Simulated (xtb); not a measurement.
xtb input (GFN2-xTB):

```bash
xtb mol.xyz --gfn 2 --sp --chrg -1 --uhf 0
```
mol.xyz:
```
4

F     -0.22002645    -1.07656163     0.55314274
O      0.12486585     1.04975779    -0.56703464
H      1.05379305     1.18859440    -0.36058135
H     -0.07248177     0.10239789    -0.08142613
```

Output:

```
           -------------------------------------------------
          |                Calculation Setup                |
           -------------------------------------------------

molecular fragmentation (1/2 indicates fragments):
1222
# atoms in fragment 1/2:     1     3
 fragment masses (1/2) :       19.00       18.02
CMA distance (Bohr)    :   4.492
constraining FC (au)   :  0.0500

           -------------------------------------------------
          |                 G F N 2 - x T B                 |
           -------------------------------------------------

        Reference                      10.1021/acs.jctc.8b01176
      * Hamiltonian:
        H0-scaling (s, p, d)           1.850000    2.230000    2.230000
        zeta-weighting                 0.500000
      * Dispersion:
        s8                             2.700000
        a1                             0.520000
        a2                             5.000000
        s9                             5.000000
      * Repulsion:
        kExp                           1.500000    1.000000
        rExp                           1.000000
      * Coulomb:
        alpha                          2.000000
        third order                    shell-resolved
        anisotropic                    true
        a3                             3.000000
        a5                             4.000000
        cn-shift                       1.200000
        cn-exp                         4.000000
        max-rad                        5.000000

          ...................................................
          :                      SETUP                      :
          :.................................................:
          :  # basis functions                  10          :
          :  # atomic orbitals                  10          :
          :  # shells                            6          :
          :  # electrons                        16          :
          :  max. iterations                   250          :
          :  Hamiltonian                  GFN2-xTB          :
          :  restarted?                      false          :
          :  GBSA solvation                  false          :
          :  PC potential                    false          :
          :  electronic temp.          300.0000000     K    :
          :  accuracy                    1.0000000          :
          :  -> integral cutoff          0.2500000E+02      :
          :  -> integral neglect         0.1000000E-07      :
          :  -> SCF convergence          0.1000000E-05 Eh   :
          :  -> wf. convergence          0.1000000E-03 e    :
          :  Broyden damping             0.4000000          :
          :  net charge                         -1          :
          :  unpaired electrons                  0          :
          ...................................................

 iter      E             dE          RMSdq      gap      omega  full diag
   1    -10.0358211 -0.100358E+02  0.405E+00   13.39       0.0  T
   2    -10.0366882 -0.867104E-03  0.242E+00   12.82       1.0  T
   3    -10.0370597 -0.371444E-03  0.204E-01   12.16       1.0  T
   4    -10.0370701 -0.104936E-04  0.841E-02   12.24       1.0  T
   5    -10.0370719 -0.176893E-05  0.205E-02   12.28       2.4  T
   6    -10.0370720 -0.832761E-07  0.112E-03   12.28      44.6  T
   7    -10.0370720 -0.130735E-09  0.453E-04   12.28     110.4  T
   8    -10.0370720 -0.285798E-10  0.853E-05   12.28     586.1  T

   *** convergence criteria satisfied after 8 iterations ***

         #    Occupation            Energy/Eh            Energy/eV
      -------------------------------------------------------------
         1        2.0000           -0.4276446             -11.6368
         2        2.0000           -0.3901041             -10.6153
         3        2.0000           -0.3005032              -8.1771
         4        2.0000           -0.2562235              -6.9722
         5        2.0000           -0.1901110              -5.1732
         6        2.0000           -0.1196293              -3.2553
         7        2.0000           -0.1173459              -3.1931
         8        2.0000           -0.1172013              -3.1892 (HOMO)
         9                          0.3340334               9.0895 (LUMO)
        10                          0.4780276              13.0078
      -------------------------------------------------------------
                  HL-Gap            0.4512347 Eh           12.2787 eV
             Fermi-level            0.1084161 Eh            2.9502 eV

 SCC (total)                   0 d,  0 h,  0 min,  0.001 sec
 SCC setup                      ...        0 min,  0.000 sec (  5.571%)
 Dispersion                     ...        0 min,  0.000 sec (  1.434%)
 classical contributions        ...        0 min,  0.000 sec (  0.942%)
 integral evaluation            ...        0 min,  0.000 sec ( 10.954%)
 iterations                     ...        0 min,  0.001 sec ( 59.297%)
 molecular gradient             ...        0 min,  0.000 sec ( 15.293%)
 printout                       ...        0 min,  0.000 sec (  5.863%)

         :::::::::::::::::::::::::::::::::::::::::::::::::::::
         ::                     SUMMARY                     ::
         :::::::::::::::::::::::::::::::::::::::::::::::::::::
         :: total energy             -10.014670362402 Eh    ::
         :: gradient norm              0.017004496935 Eh/a0 ::
         :: HOMO-LUMO gap             12.278720920762 eV    ::
         ::.................................................::
         :: SCC energy               -10.037071998326 Eh    ::
         :: -> isotropic ES            0.259594312482 Eh    ::
         :: -> anisotropic ES         -0.003269728842 Eh    ::
         :: -> anisotropic XC         -0.001267798051 Eh    ::
         :: -> dispersion             -0.000584901069 Eh    ::
         :: repulsion energy           0.022401635924 Eh    ::
         :: add. restraining           0.000000000000 Eh    ::
         :: total charge              -1.000000000000 e     ::
         :::::::::::::::::::::::::::::::::::::::::::::::::::::

           -------------------------------------------------
          |                Property Printout                |
           -------------------------------------------------

    * Orbital Energies and Occupations

         #    Occupation            Energy/Eh            Energy/eV
      -------------------------------------------------------------
         1        2.0000           -0.4276446             -11.6368
         2        2.0000           -0.3901041             -10.6153
         3        2.0000           -0.3005032              -8.1771
         4        2.0000           -0.2562235              -6.9722
         5        2.0000           -0.1901110              -5.1732
         6        2.0000           -0.1196293              -3.2553
         7        2.0000           -0.1173459              -3.1931
         8        2.0000           -0.1172013              -3.1892 (HOMO)
         9                          0.3340334               9.0895 (LUMO)
        10                          0.4780276              13.0078
      -------------------------------------------------------------
                  HL-Gap            0.4512347 Eh           12.2787 eV
             Fermi-level            0.1084161 Eh            2.9502 eV

     #   Z          covCN         q      C6AA      α(0)
     1   9 F        0.215    -0.821    20.641     5.298
     2   8 O        1.565    -0.713    28.092     7.151
     3   1 H        0.805     0.193     1.155     1.688
     4   1 H        0.974     0.340     0.599     1.209

 Mol. C6AA /au·bohr⁶  :        135.201574
 Mol. C8AA /au·bohr⁸  :       2380.531826
 Mol. α(0) /au        :         15.346963
Note: The following floating-point exceptions are signalling: IEEE_DENORMAL
normal termination of xtb

Wiberg/Mayer (AO) data.
largest (>0.10) Wiberg bond orders for each atom

 ---------------------------------------------------------------------------
     #   Z sym  total        # sym  WBO       # sym  WBO       # sym  WBO
 ---------------------------------------------------------------------------
     1   9 F    0.327 --     4 H    0.239
     2   8 O    1.694 --     3 H    0.962     4 H    0.645
     3   1 H    0.963 --     2 O    0.962
     4   1 H    0.884 --     2 O    0.645     1 F    0.239
 ---------------------------------------------------------------------------

Topologies differ in total number of bonds
Writing topology from bond orders to xtbtopo.mol

molecular dipole:
                 x           y           z       tot (Debye)
 q only:        0.511       0.754      -0.278
   full:        0.726       0.760      -0.214       2.727
molecular quadrupole (traceless):
                xx          xy          yy          xz          yz          zz
 q only:        4.006      -0.261      -4.701       0.423       4.432       0.695
  q+dip:        4.602       0.325      -5.083       0.235       4.898       0.481
   full:        4.781       0.454      -5.075       0.302       4.770       0.293

           -------------------------------------------------
          | TOTAL ENERGY              -10.014670362402 Eh   |
          | GRADIENT NORM               0.017004496935 Eh/α |
          | HOMO-LUMO GAP              12.278720920762 eV   |
           -------------------------------------------------

------------------------------------------------------------------------
------------------------------------------------------------------------
 total:
 SCF:
```
